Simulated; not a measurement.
Reactions of GaH$_{4}$P (`[PH2][GaH2]`).

Computed with an electronic-structure code on PBE0-D4/def2-TZVP structures; ΔE is electronic, products minus reactants. CBS: MP2 limit from def2 TZ/QZ plus the TZ coupled-cluster correction, frozen cores. This one scheme is used for every species. Functionals use def2-TZVPP. Elements past krypton have def2 core potentials. For As, Ga, Sn, Te outer-core shells are correlated without core-valence functions, which leaves a few kJ/mol of doubt a bond. Scalar relativity is left out up to krypton. Each species was taken in one conformer, which may not be the lowest.

```csv
reaction,ωB97X-V (kJ/mol),PBE0-D4 (kJ/mol),r2SCAN-D4 (kJ/mol),CCSD/CBS(def2) (kJ/mol)
`[PH2][GaH2]` + `[CH3][SnH3]` → `[CH3][SnH2][GaH2]` + PH₃,0,-1,2,-7
`[PH2][GaH2]` + H₂Te → `P[TeH]` + `[GaH3]`,22,22,24,22
`[PH2][GaH2]` + `C[SiH2]O` → `C[SiH2]OP` + `[GaH3]`,57,72,70,64
`[PH2][GaH2]` + arsine → PH₃ + `[GaH2][AsH2]`,-13,-13,-12,-15
```

Give the CCSD(T)/CBS values in the same order. (An estimate is asked.)

Computed: -5, 22, 67, -14 kJ/mol.

Largest T1 diagnostic: 0.014, for `[PH2][GaH2]`.

Wall-clock times of runs on species here: PBE0-D4/def2-TZVP vibrational analysis (10 runs), 1.5 s to 4.2 min each. They ran on 2 threads of various AMD EPYC and Arm Neoverse processors (where recorded). Some shared hosts; development build.
